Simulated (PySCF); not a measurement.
These 3 structures share the formula C4H12SSi. Theory: PBE0-D3(BJ)/def2-SVP geometry optimisation, gas phase in PySCF. Energies are electronic, without zero-point or thermal terms, for one conformer each. No frequencies were run at this level. Point groups hold within 0.08 Å.

Question: Rank from lowest to highest electronic energy at this level (kcal/mol).
A. `[CH3:1][CH:2]([CH3:3])[CH2:4][S:5][SiH3:6]` with C1–C2–C4–S5 63°, C2–C4–S5–Si6 -103°
B. Me3Si(SMe), `C[Si](C)(SC)C`
C. `[CH3:1][CH2:2][CH2:3][SiH2:4][S:5][CH3:6]` with C1–C2–C3–Si4 180°, C2–C3–Si4–S5 180°, C3–Si4–S5–C6 179°

Answer: B (0.0), C (21.9), A (26.8).

As drawn, the lowest has an Si–C bond, which the highest lacks.

```csv
SMILES,E (Eh),E rel (kcal/mol),dipole (D),point group,"A, B, C (MHz)"
CS[Si](C)(C)C,-846.62185,0.0,1.78,near Cs,"2684, 1583, 1470"
CCC[SiH2]SC,-846.58698,21.9,0.95,–,"8409, 776.8, 730.1"
CC(C)CS[SiH3],-846.57920,26.8,1.58,C1,"4063, 1159, 1038"
```

Question: How do the relative energies change in single points at PBE0/pcSseg-1 (no added dispersion term) on the same geometries?

Answer: 
```tsv
SMILES	PBE0-D3(BJ)/def2-SVP (kcal/mol)	PBE0/pcSseg-1 (kcal/mol)	shift
CS[Si](C)(C)C	0.0	0.0	0.0
CCC[SiH2]SC	21.9	22.0	+0.1
CC(C)CS[SiH3]	26.8	28.5	+1.7
```

Each column counts from its own lowest isomer. The order is unchanged; the largest shift is 1.7 kcal/mol.

Wall time of the runs with 18 atoms in the input: PBE0/pcSseg-1 NMR shielding (3 runs), 24 to 29 s each; PBE0-D3(BJ)/def2-SVP geometry optimisation (3 runs), 55 s to 2 min each. They ran on one thread of Intel Xeon Platinum 8559C (where recorded). This isn't a like-for-like benchmark. Some hosts were shared, so the times are rough.
